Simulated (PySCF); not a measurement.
Isomers of C4H10ClPSi2, mass 179.975 u with the commonest isotopes. Computed with PBE0/pcSseg-1 in PySCF (dipole) on a GFN2-xTB geometry, gas phase. One conformer each, none proved a minimum here; rigid rotors.

Question: Order these by rotational constant A, largest first.
A. `[CH2:1]=[C:2]1[C@@H:3]([Cl:4])[SiH2:5][CH2:6][Si@@H:7]1[PH2:8]` with C6–Si7–P8–H 171° and 78°, C1–C2–C3–Cl4 114°, C2–C3–Si5–C6 -36°, C3–Si5–C6–Si7 15°, Si5–C6–Si7–P8 118°
B. `[CH3:1][SiH2:2][C@@:3]1([Cl:4])[CH:5]=[CH:6][Si@@H:7]1[PH2:8]` with C1–Si2–C3–Cl4 178°, C6–Si7–P8–H -3° and 90°
C. `[CH3:1][C:2]#[C:3][SiH2:4][CH2:5][Si@H:6]([PH2:7])[Cl:8]` with C3–Si4–C5–Si6 -69°, Si4–C5–Si6–P7 57°, C5–Si6–P7–H -57° and 35°
D. `[PH2:1][Si@@H:2]1[CH2:3][C:4]([Cl:5])=[CH:6][CH2:7][SiH2:8]1` with H–P1–Si2–C3 85° and 177°, P1–Si2–C3–C4 -177°, Si2–C3–C4–Cl5 -115°, C4–C6–C7–Si8 -64°, C6–C7–Si8–Si2 48°
E. `[CH2:1]=[C:2]1[C@@H:3]([Cl:4])[SiH2:5][CH2:6][Si@H:7]1[PH2:8]` with C6–Si7–P8–H -116° and 152°, C1–C2–C3–Cl4 115°, C2–C3–Si5–C6 -35°, C3–Si5–C6–Si7 11°, Si5–C6–Si7–P8 -104°

Answer: A (1579 MHz), B (1446 MHz), D (1332 MHz), C (1267 MHz), E (1198 MHz).

Question: Order these by out-of-plane moment Σ m c² = (Ia + Ib − Ic)/2, smallest first.
A. `[CH3:1][SiH2:2][C@@:3]1([Cl:4])[CH:5]=[CH:6][Si@@H:7]1[PH2:8]` with C1–Si2–C3–Cl4 178°, C6–Si7–P8–H -3° and 90°
B. `[CH2:1]=[C:2]1[C@@H:3]([Cl:4])[SiH2:5][CH2:6][Si@H:7]1[PH2:8]` with C6–Si7–P8–H -116° and 152°, C1–C2–C3–Cl4 115°, C2–C3–Si5–C6 -35°, C3–Si5–C6–Si7 11°, Si5–C6–Si7–P8 -104°
C. `[PH2:1][Si@@H:2]1[CH2:3][C:4]([Cl:5])=[CH:6][CH2:7][SiH2:8]1` with H–P1–Si2–C3 85° and 177°, P1–Si2–C3–C4 -177°, Si2–C3–C4–Cl5 -115°, C4–C6–C7–Si8 -64°, C6–C7–Si8–Si2 48°
D. `[CH3:1][C:2]#[C:3][SiH2:4][CH2:5][Si@H:6]([PH2:7])[Cl:8]` with C3–Si4–C5–Si6 -69°, Si4–C5–Si6–P7 57°, C5–Si6–P7–H -57° and 35°
E. `[CH:1]#[C:2][CH2:3][CH2:4][Si@H:5]([PH2:6])[SiH2:7][Cl:8]` with C2–C3–C4–Si5 61°, C3–C4–Si5–P6 41°, C4–Si5–P6–H -84° and -177°, C4–Si5–Si7–Cl8 -142°
F. `[CH2:1]=[C:2]1[C@@H:3]([Cl:4])[SiH2:5][CH2:6][Si@@H:7]1[PH2:8]` with C6–Si7–P8–H 171° and 78°, C1–C2–C3–Cl4 114°, C2–C3–Si5–C6 -36°, C3–Si5–C6–Si7 15°, Si5–C6–Si7–P8 118°
G. `[CH:1]#[C:2][C@@H:3]([CH3:4])[Si@@H:5]([Cl:6])[SiH2:7][PH2:8]` with C2–C3–Si5–Cl6 175°, C3–Si5–Si7–P8 -176°, Si5–Si7–P8–H 46° and -47°
H. `[CH3:1][C@@H:2]([Cl:3])[Si@H:4]([PH2:5])[C:6]#[C:7][SiH3:8]` with C1–C2–Si4–P5 174°, C2–Si4–P5–H 84° and 177°

Answer: H (28.87 u·Å²), C (47.01 u·Å²), G (73.30 u·Å²), D (78.60 u·Å²), F (106.03 u·Å²), E (113.45 u·Å²), A (116.89 u·Å²), B (199.07 u·Å²).

Question: Order these by rotational constant C, smallest first.
A. `[CH2:1]=[C:2]1[C@@H:3]([Cl:4])[SiH2:5][CH2:6][Si@@H:7]1[PH2:8]` with C6–Si7–P8–H 171° and 78°, C1–C2–C3–Cl4 114°, C2–C3–Si5–C6 -36°, C3–Si5–C6–Si7 15°, Si5–C6–Si7–P8 118°
B. `[CH2:1]=[C:2]1[C@@H:3]([Cl:4])[SiH2:5][CH2:6][Si@H:7]1[PH2:8]` with C6–Si7–P8–H -116° and 152°, C1–C2–C3–Cl4 115°, C2–C3–Si5–C6 -35°, C3–Si5–C6–Si7 11°, Si5–C6–Si7–P8 -104°
C. `[CH:1]#[C:2][CH2:3][CH2:4][Si@H:5]([PH2:6])[SiH2:7][Cl:8]` with C2–C3–C4–Si5 61°, C3–C4–Si5–P6 41°, C4–Si5–P6–H -84° and -177°, C4–Si5–Si7–Cl8 -142°
D. `[CH3:1][C:2]#[C:3][SiH2:4][CH2:5][Si@H:6]([PH2:7])[Cl:8]` with C3–Si4–C5–Si6 -69°, Si4–C5–Si6–P7 57°, C5–Si6–P7–H -57° and 35°
E. `[CH3:1][C@@H:2]([Cl:3])[Si@H:4]([PH2:5])[C:6]#[C:7][SiH3:8]` with C1–C2–Si4–P5 174°, C2–Si4–P5–H 84° and 177°
F. `[CH3:1][SiH2:2][C@@:3]1([Cl:4])[CH:5]=[CH:6][Si@@H:7]1[PH2:8]` with C1–Si2–C3–Cl4 178°, C6–Si7–P8–H -3° and 90°

Answer: E (349.1 MHz), D (471.2 MHz), C (502.2 MHz), A (604.9 MHz), F (633.9 MHz), B (844.4 MHz).

```json
{"SMILES": "CC#C[SiH2]C[Si@H](P)Cl", "point group": "C1", "Ia (u·Å²)": "398.80", "Ib (u·Å²)": "830.99", "Ic (u·Å²)": "1072.60", "κ": "-0.66", "μa (D)": "2.63", "μb (D)": "0.25", "μc (D)": "1.41"}
{"SMILES": "C[SiH2][C@@]1(Cl)C=C[Si@@H]1P", "point group": "C1", "Ia (u·Å²)": "349.44", "Ib (u·Å²)": "681.63", "Ic (u·Å²)": "797.29", "κ": "-0.74", "μa (D)": "0.59", "μb (D)": "2.73", "μc (D)": "0.69"}
{"SMILES": "C=C1[C@@H](Cl)[SiH2]C[Si@H]1P", "point group": "C1", "Ia (u·Å²)": "422.00", "Ib (u·Å²)": "574.64", "Ic (u·Å²)": "598.50", "κ": "-0.80", "μa (D)": "0.89", "μb (D)": "1.76", "μc (D)": "1.39"}
{"SMILES": "C=C1[C@@H](Cl)[SiH2]C[Si@@H]1P", "point group": "C1", "Ia (u·Å²)": "319.97", "Ib (u·Å²)": "727.57", "Ic (u·Å²)": "835.48", "κ": "-0.82", "μa (D)": "0.71", "μb (D)": "0.41", "μc (D)": "0.54"}
{"SMILES": "P[Si@@H]1CC(Cl)=CC[SiH2]1", "point group": "C1", "Ia (u·Å²)": "379.29", "Ib (u·Å²)": "768.37", "Ic (u·Å²)": "1053.63", "κ": "-0.58", "μa (D)": "1.27", "μb (D)": "2.00", "μc (D)": "0.59"}
{"SMILES": "C#C[C@@H](C)[Si@@H](Cl)[SiH2]P", "point group": "C1", "Ia (u·Å²)": "423.03", "Ib (u·Å²)": "816.49", "Ic (u·Å²)": "1092.92", "κ": "-0.57", "μa (D)": "1.03", "μb (D)": "0.40", "μc (D)": "0.22"}
{"SMILES": "C[C@@H](Cl)[Si@H](P)C#C[SiH3]", "point group": "C1", "Ia (u·Å²)": "344.66", "Ib (u·Å²)": "1160.89", "Ic (u·Å²)": "1447.80", "κ": "-0.85", "μa (D)": "2.12", "μb (D)": "0.59", "μc (D)": "0.38"}
{"SMILES": "C#CCC[Si@H](P)[SiH2]Cl", "point group": "C1", "Ia (u·Å²)": "402.30", "Ib (u·Å²)": "830.97", "Ic (u·Å²)": "1006.38", "κ": "-0.72", "μa (D)": "1.73", "μb (D)": "1.00", "μc (D)": "0.29"}
```

Cost: 8 timed runs behind this (PBE0/pcSseg-1 NMR shielding; inputs of 18 atoms) took 47 to 98 s of wall time each (median 55 s), on one thread of Arm Neoverse N1 or Arm Neoverse V1. The hosts were shared with other jobs.
